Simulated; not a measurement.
Species: Hg+. Configuration: [Xe] 4f14 5d10 6s1.

Calculated with a radial shooting solver on a logarithmic mesh with Libxc functionals: scalar-relativistic Kohn-Sham, BLYP, spin-unpolarised, spherical densities, finite nucleus; Fermi nuclear charge, rms radius 5.4648 fm.

Energy parts (hartree):
total: -19618.6082
kinetic: 22010.1776
electron-nucleus: -48835.7553
Hartree: 7577.9785
exchange-correlation: -371.0090

Orbitals (lengths in bohr, moments of r in powers of bohr; r(max) is where P^2 peaks):
orbital	occ.	eigenvalue (hartree)	r(max)	<r>
1s	2	-3055.805	0.01023	0.01659
2s	2	-541.9069	0.05915	0.06993
2p	6	-467.5319	0.04906	0.06328
3s	2	-128.8419	0.1668	0.1807
3p	6	-107.3424	0.1664	0.1821
3d	10	-84.67182	0.1355	0.1650
4s	2	-28.57389	0.3757	0.3993
4p	6	-21.52213	0.3957	0.4255
4d	10	-13.14232	0.4027	0.4490
4f	14	-3.85213	0.3664	0.4826
5s	2	-4.67195	0.8272	0.9014
5p	6	-2.77493	0.9277	1.039
5d	10	-0.68730	1.162	1.475
6s	1	-0.54215	2.146	2.522

The highest occupied level is 6s at -14.753 eV. For comparison, the ionisation energy in NIST's Atomic Spectra Database is 18.757 eV (measured). In exact Kohn-Sham theory the highest level is minus the ionisation energy, but local and semilocal functionals leave it too shallow, through self-interaction and a potential that decays too fast; potentials with the right tail come closer. Summed over all electrons, <r^2> = 50.61 bohr^2, which gives a Langevin (diamagnetic) susceptibility term of -40.1 x 10^-6 cm^3/mol. The electron density at the nucleus is 2.502e+06 e/bohr^3 (large components only).

Run on one thread of a shared host, so times are rough (Arm Neoverse N1): 0.19 s of CPU time, 0.19 s wall, 14 iterations on 2360 mesh points.

Beside tabulated values, note that spin-unpolarised runs miss the spin-polarisation part of the exchange energy of open shells.
